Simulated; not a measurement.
Reactions of `N#CC=O`.

Isolated molecules relaxed with PBE0-D4/def2-TZVP; ΔE leaves out vibrations. CBS: MP2 limit from def2 TZ/QZ plus the TZ coupled-cluster correction, frozen cores. This one scheme is used for every species, atoms too. DFT in def2-TZVPP. B3LYP here is the variant with VWN-RPA as its local correlation; programs differ in this. Open shells (•) are unrestricted, without spin–orbit coupling. Spin–orbit coupling would lower the free atoms: a little for C, O. One conformer a species, not always the lowest.

| reaction | ωB97M-V (kJ/mol) | PBE0-D4 (kJ/mol) | B3LYP-D4 (kJ/mol) | ωB97X-V (kJ/mol) | CCSD(T)/CBS(def2) (kJ/mol) |
| --- | --- | --- | --- | --- | --- |
| `N#CC=O` → 2 C• + H• + N• + O• | 2380 | 2387 | 2378 | 2371 | 2361 |
| `N#CC=O` + `BS` → `BSC=O` + `C#N` | -24 | -24 | -24 | -22 | -25 |
| `N#CC=O` + `OCF` → `N#COCF` + `C=O` | 70 | 67 | 67 | 66 | 75 |
| `N#CC=O` + `CCC` → `CC(C)C#N` + `C=O` | -24 | -21 | -20 | -25 | -25 |
| `N#CC=O` + `O[SiH2]F` → `O=CO[SiH2]F` + `C#N` | -49 | -44 | -45 | -50 | -44 |

Largest T1 diagnostic: 0.018, for `BSC=O`.

Wall times of runs on species here: PBE0-D4/def2-TZVP vibrational analysis (10 runs), 3.6 s to 1.7 min each. They ran on 2 to 4 threads of various AMD EPYC, Arm Neoverse and Intel Xeon processors (where recorded). Some shared hosts; development build.
